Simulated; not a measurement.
Species: Ga IV. Configuration: [Ne] 3s1 3p6 3d10 4s1 (not the ground configuration).

Method: Dirac Kohn-Sham, SOGGA, spin-unpolarised, spherical densities, point nucleus; computed with a radial shooting solver on a logarithmic mesh with Libxc functionals.

Energy parts (hartree):
total: -1934.72818
kinetic: 1972.94397
electron-nucleus: -4626.83643
Hartree: 791.48121
exchange-correlation: -72.31693

Orbitals (lengths in bohr, moments of r in powers of bohr; r(max) is where P^2 peaks; r(90%) holds 90 % of the orbital's charge):
| orbital | occ. | eigenvalue (hartree) | r(90%) | r(max) | <r> | small-component weight |
|---|---|---|---|---|---|---|
| 1s1/2 | 2 | -377.3439 | 0.0869 | 0.03180 | 0.04862 | 1.25e-02 |
| 2s1/2 | 2 | -48.02902 | 0.337 | 0.1826 | 0.2177 | 2.41e-03 |
| 2p1/2 | 2 | -42.73631 | 0.308 | 0.1444 | 0.1883 | 2.40e-03 |
| 2p3/2 | 4 | -41.71970 | 0.313 | 0.1473 | 0.1918 | 2.36e-03 |
| 3s1/2 | 1 | -7.05523 | 0.967 | 0.5634 | 0.6472 | 5.53e-04 |
| 3p1/2 | 2 | -5.33421 | 1.02 | 0.5592 | 0.6637 | 5.05e-04 |
| 3p3/2 | 4 | -5.19780 | 1.03 | 0.5674 | 0.6738 | 4.93e-04 |
| 3d3/2 | 4 | -2.28894 | 1.25 | 0.5236 | 0.7461 | 3.75e-04 |
| 3d5/2 | 6 | -2.27033 | 1.26 | 0.5263 | 0.7505 | 3.72e-04 |
| 4s1/2 | 1 | -1.44665 | 2.76 | 1.659 | 1.887 | 8.79e-05 |
| 4p1/2 | 0 | -1.08911 | 3.21 | 1.886 | 2.170 | 6.79e-05 |
| 4p3/2 | 0 | -1.07609 | 3.24 | 1.910 | 2.195 | 6.68e-05 |
| 4d3/2 | 0 | -0.60721 | 4.61 | 2.736 | 3.105 | 3.89e-05 |
| 4d5/2 | 0 | -0.60593 | 4.62 | 2.744 | 3.113 | 3.89e-05 |

The highest occupied level is 4s1/2 at -39.365 eV. Summed over all electrons, <r^2> = 15.14 bohr^2, which gives a Langevin (diamagnetic) susceptibility term of -12 x 10^-6 cm^3/mol. The density falls to 0.001 e/bohr^3 at r = 3.08 bohr.

Timing: the run behind this took 0.18 s of wall time on one thread (processor not recorded).
